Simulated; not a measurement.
A set of 12 reactions (ligand exchange), with CCSD(T)/CBS values in kJ/mol:

```json
{"reaction": "`[SiH3]C[CH2][GaH2]` + HCl → `[Cl][GaH2]` + `CC[SiH3]`", "ΔE": "-139.8"}
{"reaction": "`FCBCl` + `CCNC` → `CCN(C)BCl` + `CF`", "ΔE": "-154.0"}
{"reaction": "`O[SiH2][Se][SiH3]` + `[NH2][Al]([OH])[SH]` → `[NH2][Al]([SH])[O][SiH3]` + `O[SiH2][SeH]`", "ΔE": "-44.4"}
{"reaction": "`FCOC(F)[SiH3]` + `[OH][Cd][F]` → `[F][Cd][O][SiH3]` + `FCOCF`", "ΔE": "-132.4"}
{"reaction": "`BN=CC` + CH₃SH → `BSC` + `CC=N`", "ΔE": "11.0"}
{"reaction": "`CC[N](C)[Hf]([Cl])([Cl])[Cl]` + H–F → `[F][Hf]([Cl])([Cl])[Cl]` + `CCNC`", "ΔE": "-82.5"}
{"reaction": "`O[SiH2][Se][SiH3]` + `N=C(O)CO` → `OC/C(O)=N\\[SiH3]` + `O[SiH2][SeH]`", "ΔE": "19.7"}
{"reaction": "`[NH2][AlH][SiH2]S` + H₂Se → `S[SiH2][SeH]` + `[NH2][AlH2]`", "ΔE": "-59.1"}
{"reaction": "`OC(O)[SiH3]` + `[OH][Ga]([OH])[Cl]` → `[OH][Ga]([Cl])[O][SiH3]` + `OCO`", "ΔE": "-128.5"}
{"reaction": "`F[SiH2]Cl` + `[SiH3]S` → `F[SiH2]S[SiH3]` + HCl", "ΔE": "31.9"}
{"reaction": "`[F][AlH][F]` + `N[SiH2]N` → `N[SiH2][NH][AlH][F]` + H–F", "ΔE": "81.2"}
{"reaction": "`CB(O)F` + H₂Se → `CB(F)[SeH]` + H₂O", "ΔE": "74.0"}
```

Gas-phase electronic energies from the program, PBE0-D4/def2-TZVP geometries. CBS: MP2 limit from def2 TZ/QZ plus the TZ coupled-cluster correction, frozen cores. This one scheme is used for every species. DFT in def2-TZVPP. Elements past krypton have def2 core potentials. For Cd, Ga, Hf, Se outer-core shells are correlated without core-valence functions, which leaves a few kJ/mol of doubt a bond. Scalar relativity is left out up to krypton. Each species was taken in one conformer, which may not be the lowest.

(1) Give the mean, mean absolute and largest difference (level minus CCSD(T)/CBS, kJ/mol) for: PBE-D4, PBE0-D4, ωB97M-V, B2PLYP, r2SCAN, HF/def2-TZVPP, MP2/def2-TZVPP, CCSD/def2-TZVPP, CCSD(T)/def2-TZVPP, HF/def2-QZVPP, MP2/def2-QZVPP, HF/CBS(def2), MP2/CBS(def2), CCSD/CBS(def2). (An estimate is asked.)

The largest T1 diagnostic in the set is 0.017, for `[OH][Cd][F]` (customary mark 0.02).

CCSD(T)/CBS is a level of theory with its own doubt, and the functionals carry their triple-zeta basis error, so these figures describe this set and don't rank the functionals.

Answers

(1) Computed: 
| level | mean | mean absolute | largest |
| --- | --- | --- | --- |
| PBE-D4 | 5.4 | 8.7 | 19.8 |
| PBE0-D4 | 2.5 | 5.6 | -9.7 |
| ωB97M-V | -0.2 | 5.4 | -16.9 |
| B2PLYP | -1.7 | 7.8 | -18.6 |
| r2SCAN | 0.4 | 6.6 | -23.0 |
| HF/def2-TZVPP | -10.1 | 22.3 | -49.4 |
| MP2/def2-TZVPP | -1.7 | 4.1 | 14.5 |
| CCSD/def2-TZVPP | -1.4 | 4.9 | -9.3 |
| CCSD(T)/def2-TZVPP | -0.5 | 2.8 | -5.5 |
| HF/def2-QZVPP | -10.4 | 23.3 | -50.0 |
| MP2/def2-QZVPP | -1.5 | 3.9 | 12.1 |
| HF/CBS(def2) | -10.4 | 23.4 | -50.0 |
| MP2/CBS(def2) | -1.2 | 4.1 | -12.2 |
| CCSD/CBS(def2) | -0.9 | 3.2 | -6.8 |

Wall-clock times of runs on species here (2 to 16 atoms): PBE-D4/def2-TZVPP single point (42 runs), 0.2 to 20 s each on 2 to 4 threads, plus one NVIDIA H100 GPU for 3 of the runs; wB97M-V/def2-TZVPP single point (42 runs), 0.55 to 24 s each on 2 to 4 threads, plus one NVIDIA H100 GPU for 3 of the runs; MP2/def2-QZVPP single point (29 runs), 5.5 to 46 s each on 2 to 4 threads, plus one NVIDIA H100 GPU for 4 of the runs; PBE0-D4/def2-TZVP vibrational analysis (34 runs), 0.8 s to 8.5 min each on 2 to 4 threads, plus one NVIDIA H100 GPU for one of the runs. They ran on various AMD EPYC, Arm Neoverse and Intel Xeon processors (where recorded). Some hosts and some GPUs were shared, and the program was a development build.
